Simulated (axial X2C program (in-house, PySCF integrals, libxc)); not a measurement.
**Spin–orbit effects down a group: molecules with K (ions), HF**

All values come from calculations with an axial X2C code built on PySCF integrals, spin-free (one-electron X2C) or two-component (2c: spin–orbit coupling with atomic mean-field Coulomb and Gaunt terms, which also bring small scalar terms), in Dyall basis sets with cores contracted in-house; open shells are unrestricted.

Basis sets: At dyall-cv3z, Br dyall-cv3z, Cl dyall-av3z, I dyall-cv3z, K dyall-cv3z.

```
molecule   spin-free state  Re (Å)  ωe (cm⁻¹)  De (eV)  2c state  Re 2c (Å)  ωe 2c (cm⁻¹)  De 2c (eV)
    KCl⁺  M_S = 1/2, Λ = 1   3.388       85.1     0.01   Ω = 3/2      3.388          85.1         n/a
    KBr⁺  M_S = 1/2, Λ = 1   3.512       74.6     0.06   Ω = 3/2      3.512          74.7        0.04
     KI⁺  M_S = 1/2, Λ = 1   3.708       72.4     0.10   Ω = 3/2      3.710          72.6        0.10
    KAt⁺  M_S = 1/2, Λ = 1   3.778       69.8     0.14   Ω = 3/2      3.800          69.3        0.17
```

Fragments in 2c: K+ + Cl, Br + K+, I + K+, At + K+. Each entry is the lowest single determinant of a limited PBE0 search at one distance. De goes to single-determinant-based atoms at the same level (for ions the charge split of lowest energy) and is withheld (n/a) where an atom does not fit its ground term or J level. Main or longest-lived isotopes. One determinant is a doubtful description, or other states lie close, for KCl⁺, KBr⁺, KI⁺, KAt⁺; these need not be ground states, and all values refer to the states named. Where the atoms have a lower orbital projection than the molecule, De at mean-field level may be about a tenth of an eV too small.

Timing: 8 timed runs behind this (inputs of 2 atoms) took 1 to 11 s of wall time each (median 4.4 s), on one thread of Arm Neoverse V1 (where recorded). Some hosts were shared with other jobs, which can slow a run.
